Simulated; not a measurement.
Harmonic frequencies (cm⁻¹) at PBE0-D4/def2-TZVP from the program: 68, 90, 159, 191, 227, 318, 374, 381, 432, 726, 785, 801, 839, 894, 938, 966, 1153, 1184, 1218, 1480, 1497, 1500, 1579, 2211, 3019, 3086, 3120, 3602, 3697, 3929.

Each molecule was computed in one conformer, which needn't be the lowest.

Q: Which molecule is it?
A. `C[Se][SiH](F)Cl`
B. `CO[SiH](N)O`
C. `C[SiH](O)Cl`
D. `C=C[SiH](O)O`

A: B.

Wall times of runs on species here: PBE0-D4/def2-TZVP vibrational analysis (4 runs), 2.1 to 5.1 min each. They ran on 2 to 4 threads of Arm Neoverse V1 or Arm Neoverse V2 (where recorded). Some shared hosts; development build.
